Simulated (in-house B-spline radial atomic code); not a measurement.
Spin-orbit splittings of orbital energies (j = l + 1/2 less j = l - 1/2) and ratios of mean radii (lower j over upper j) along the 37-electron series, configuration [Kr] 4d1. Computed with a B-spline radial code for spherical atoms: Dirac-Hartree-Fock, average of the configuration, finite nuclei.

| ion | Z | splitting of 4d (eV) | radius ratio of 4d | splitting of 4p (eV) | radius ratio of 4p | splitting of 3d (eV) | radius ratio of 3d |
| --- | --- | --- | --- | --- | --- | --- | --- |
| Pu57+ | 94 | 68.947 | 0.97656 | 343.25 | 0.91591 | 207.42 | 0.96142 |
| Am58+ | 95 | ? | ? | ? | ? | ? | ? |
| Cm59+ | 96 | ? | ? | ? | ? | ? | ? |
| Bk60+ | 97 | 80.898 | 0.97493 | 408.9 | 0.90904 | 240.49 | 0.95878 |
| Cf61+ | 98 | 85.212 | 0.97437 | 433.11 | 0.90663 | 252.37 | 0.95787 |
| Es62+ | 99 | 89.699 | 0.9738 | 458.58 | 0.90417 | 264.69 | 0.95696 |
| Fm63+ | 100 | 94.365 | 0.97323 | 485.38 | 0.90164 | 277.47 | 0.95603 |

Question: Fill in the row of Am58+.

Answer: splitting of 4d (eV): 72.77; radius ratio of 4d: 0.97602; splitting of 4p (eV): 364.02; radius ratio of 4p: 0.91368; splitting of 3d (eV): 218.03; radius ratio of 3d: 0.96055.

Question: Fill in the row of Cm59+.

Answer: splitting of 4d (eV): 76.752; radius ratio of 4d: 0.97548; splitting of 4p (eV): 385.89; radius ratio of 4p: 0.91138; splitting of 3d (eV): 229.05; radius ratio of 3d: 0.95967.

Question: With what power of Z does the column «splitting of 3d (eV)» change over this range?

Answer: A fit of the logarithm of its size against log Z from Z = 94 to 100 has slope 4.70. An unscreened hydrogenic electron would give 4 at low Z; screening and relativity both raise the apparent power.

Run times: 7 timed runs behind this took 0.59 to 0.97 s of wall time each (median 0.67 s), on one thread (processor not recorded).
